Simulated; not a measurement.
W0.5-, 74.5 electrons, occupied as [Xe] 4f14 6s2 5d(up 2.25, down 2.25) (fractional occupations, a model configuration).

Method: scalar-relativistic Kohn-Sham, LDA (Slater exchange, Perdew-Wang correlation), spin-polarised, spherical densities, finite nucleus; Fermi nuclear charge, rms radius 5.3658 fm; computed with a radial shooting solver on a logarithmic mesh with Libxc functionals.

Energy parts (eV):
part                       energy
total                  -438936.82
kinetic                 483343.34
electron-nucleus      -1085645.39
Hartree                 171892.74
exchange-correlation     -8527.52

Orbitals (lengths in bohr, moments of r in powers of bohr; r(90%) holds 90 % of the orbital's charge):
orbital,occ.,eigenvalue (eV),r(90%),<r^2>,<1/r>
1s,2,-69407.44,0.0334,0.0004637,86.98
2s,2,-11978.19,0.120,0.007130,20.34
2p,6,-10482.23,0.113,0.005895,18.44
3s,2,-2754.990,0.295,0.04631,7.530
3p,6,-2311.774,0.301,0.04704,6.957
3d,10,-1800.136,0.283,0.03900,6.575
4s,2,-564.3385,0.646,0.2285,3.204
4p,6,-418.8221,0.695,0.2603,2.911
4d,10,-234.1098,0.767,0.3034,2.590
4f,14,-29.3151,1.01,0.4649,2.085
5s,2,-75.1201,1.53,1.280,1.255
5p,6,-39.2947,1.83,1.779,1.052
5d,4.5,-0.9641,3.66,6.174,0.6184
6s,2,-2.7419,5.09,13.05,0.3797

The highest occupied level is 5d at -0.964 eV. The electron density at the nucleus is 1.51e+06 e/bohr^3 (large components only). Summed over all electrons, <r^2> = 79.49 bohr^2, which gives a Langevin (diamagnetic) susceptibility term of -63 x 10^-6 cm^3/mol.

Timing: the run behind this took 0.58 s on one thread (processor not recorded).
